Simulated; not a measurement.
Molecule: C2H6Mg (charge 0, singlet). SMILES: [CH3][Mg][CH3]

Atoms: Mg1, C2, H3, H4, H5, C6, H7, H8, H9. Bonds: Mg1-C2, Mg1-C6, C2-H3, C2-H4, C2-H5, C6-H7, C6-H8, C6-H9.

Optimised bond lengths (Å) and angles (degrees) at several levels: HF/def2-TZVP with the program; B3LYP-D3(BJ)/def2-TZVP with the program; PBE0/def2-TZVP with the program; wB97X-V/def2-TZVP with the program; MP2/def2-TZVP with the program.

```csv
coordinate,HF/def2-TZVP,B3LYP-D3(BJ)/def2-TZVP,PBE0/def2-TZVP,wB97X-V/def2-TZVP,MP2/def2-TZVP
Mg1-C2,2.104,2.093,2.088,2.088,2.101
C2-H3,1.089,1.094,1.095,1.097,1.094
C2-Mg1-C6,180.0,180.0,180.0,180.0,180.0
Mg1-C2-H3,111.9,111.8,112.0,112.2,112.1
H3-C2-H4,106.9,107.1,106.9,106.7,106.7
```
